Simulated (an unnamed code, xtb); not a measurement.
Molecule: sum formula CaOH (charge 0, doublet). It need not be the lowest isomer of its formula. SMILES: [OH][Ca]

Atoms: Ca1, O2, H3. Bonds: Ca1-O2, O2-H3.

Optimised bond lengths (Å) and angles (degrees) at several levels: GFN2-xTB with xtb; PBE/def2-TZVP with the unnamed code; r2SCAN/def2-TZVP with the unnamed code.

```json
[
 {"coordinate": "Ca1-O2", "GFN2-xTB": "1.828", "PBE/def2-TZVP": "1.969", "r2SCAN/def2-TZVP": "1.971"},
 {"coordinate": "O2-H3", "GFN2-xTB": "0.954", "PBE/def2-TZVP": "0.964", "r2SCAN/def2-TZVP": "0.956"},
 {"coordinate": "Ca1-O2-H3", "GFN2-xTB": "179.9", "PBE/def2-TZVP": "180.0", "r2SCAN/def2-TZVP": "180.0"}
]
```
